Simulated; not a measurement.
Cartesian coordinates in Å:
```
C 1.497 0.246 0.498
Si -0.214 -0.439 0.429
C -1.280 0.200 -0.934
F -0.125 -2.027 0.307
F -0.937 -0.149 1.822
H 1.478 1.331 0.630
H 2.042 0.025 -0.423
H 2.051 -0.188 1.333
H -1.404 1.283 -0.856
H -2.270 -0.260 -0.895
H -0.840 -0.022 -1.909
```

The species carries charge 0 and has multiplicity 1.

(1) List the CAM-B3LYP/def2-TZVPP orbital energies in eV (the Gaussian-basis code of the program). (Estimate.)

Answers

(1) The calculation gave: Occupied: -1802.28, -673.30, -673.30, -278.57, -278.57, -146.66, -102.06, -102.00, -101.92, -34.73, -34.20, -21.97, -21.32, -16.96, -15.37, -14.62, -14.59, -13.84, -13.59, -13.47, -12.88, -12.82, -12.79, -12.20, -10.41. Lowest empty: 1.67, 2.66, 2.88, 3.01, 3.33, 3.47, 4.17, 4.48.
